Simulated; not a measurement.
Results of a calculation; reference values are marked as such.
Question: These are the eigenvalues of the occupied orbitals of an atom or ion with whole-number occupations (hartree). Level of theory: Dirac Kohn-Sham, LDA (Slater exchange, Perdew-Wang correlation), spin-unpolarised, spherical densities, finite nucleus; Fermi nuclear charge, rms radius of each element as measured or else 0.836 A^(1/3) + 0.57 fm (a radial shooting solver on a logarithmic mesh with Libxc functionals).

orbital  eigenvalue
1s1/2     -4475.542
2s1/2     -842.9673
2p1/2     -814.6883
2p3/2     -658.2681
3s1/2     -214.3574
3p1/2     -201.2181
3p3/2     -164.9802
3d3/2     -143.8599
3d5/2     -136.5873
4s1/2     -55.35951
4p1/2     -49.35411
4p3/2     -39.79416
4d3/2     -30.14978
4d5/2     -28.40243
4f5/2     -15.69999
4f7/2     -15.23605
5s1/2     -12.51714
5p1/2     -10.13335
5p3/2      -7.79814
5d3/2      -4.28937
5d5/2      -3.94287
6s1/2      -2.01439
6p1/2      -1.32809
6p3/2      -0.96445
7s1/2      -0.33700
5f5/2      -0.31028

Which element is it, and in what charge state? The configuration may be excited. Open shells, if any, fill j = l - 1/2 first.

Answer: Z = 94, plutonium, charge +1: Pu+ in [Rn] 5f6 7s1. The list shows which subshells hold electrons but not how many an open one holds; the 1s level, -4475.5 hartree, gives Z - s = 94.6 by -(Z - s)^2/2, which with screening and relativity narrows Z to a few neighbours, and the depths of the outer levels then fix element, charge and occupations together.

The calculation behind this took 0.19 s on one thread (processor not recorded).
